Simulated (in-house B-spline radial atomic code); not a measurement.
The outermost shell (largest non-relativistic mean radius) with and without relativity; Dirac values are averaged over j. Computed with a B-spline radial code for spherical atoms: non-relativistic Hartree-Fock and Dirac-Hartree-Fock, averages of the configuration (point nuclei without relativity, finite nuclei with it).

| ion | configuration | outermost shell | radius non-relativistic (bohr) | radius Dirac (bohr) | radius change (%) | level non-relativistic (eV) | level Dirac (eV) | spin-orbit splitting (eV) |
| --- | --- | --- | --- | --- | --- | --- | --- | --- |
| Bi4+ | [Xe] 4f14 5d10 6s1 | 6s | 2.2112 | 1.991 | -9.9565 | -48.544 | -54.524 | - |
| Po4+ | [Xe] 4f14 5d10 6s2 | 6s | 2.1288 | 1.9188 | -9.8615 | -50.824 | -57.016 | - |
| At4+ | [Xe] 4f14 5d10 6s2 6p1 | 6p | 2.2718 | 2.1895 | -3.6206 | -45.700 | -47.027 | 4.539 |
| Rn4+ | [Xe] 4f14 5d10 6s2 6p2 | ? | ? | ? | ? | ? | ? | ? |
| Fr4+ | [Xe] 4f14 5d10 6s2 6p3 | 6p | 2.0904 | 2.0147 | -3.6196 | -51.073 | -52.601 | 6.1359 |
| Ra4+ | [Xe] 4f14 5d10 6s2 6p4 | 6p | 2.0124 | 1.9393 | -3.6367 | -53.784 | -55.429 | 7.0418 |
| Ac4+ | [Xe] 4f14 5d10 6s2 6p5 | ? | ? | ? | ? | ? | ? | ? |
| Th4+ | [Xe] 4f14 5d10 6s2 6p6 | 6p | 1.8769 | 1.8076 | -3.6923 | -59.266 | -61.178 | 9.0892 |
| Pa4+ | [Rn] 5f1 | ? | ? | ? | ? | ? | ? | ? |
| U4+ | [Rn] 5f2 | 6p | 1.8063 | 1.7257 | -4.4631 | -61.837 | -64.694 | 10.684 |
| Np4+ | [Rn] 5f3 | 6p | 1.7752 | 1.6899 | -4.8048 | -63.005 | -66.298 | 11.517 |
| Pu4+ | [Rn] 5f4 | 6p | 1.7464 | 1.6568 | -5.1298 | -64.112 | -67.832 | 12.378 |
| Am4+ | [Rn] 5f5 | 6p | 1.7195 | 1.6259 | -5.4432 | -65.167 | -69.309 | 13.272 |

Fill in the row of Rn4+.

outermost shell: 6p; radius non-relativistic (bohr): 2.1763; radius Dirac (bohr): 2.0977; radius change (%): -3.6132; level non-relativistic (eV): -48.380; level Dirac (eV): -49.802; spin-orbit splitting (eV): 5.3028.

Fill in the row of Ac4+.

outermost shell: 6p; radius non-relativistic (bohr): 1.9413; radius Dirac (bohr): 1.8702; radius change (%): -3.6624; level non-relativistic (eV): -56.515; level Dirac (eV): -58.287; spin-orbit splitting (eV): 8.0246.

Fill in the row of Pa4+.

outermost shell: 6p; radius non-relativistic (bohr): 1.84; radius Dirac (bohr): 1.7646; radius change (%): -4.0965; level non-relativistic (eV): -60.596; level Dirac (eV): -62.997; spin-orbit splitting (eV): 9.8771.

Which member changes most?

Bismuth (Bi4+): its 6s shell contracts by 10.0 %.

Cost: 26 timed runs behind this took 0.09 to 2.7 s of wall time each (median 0.74 s), on one thread (processor not recorded).
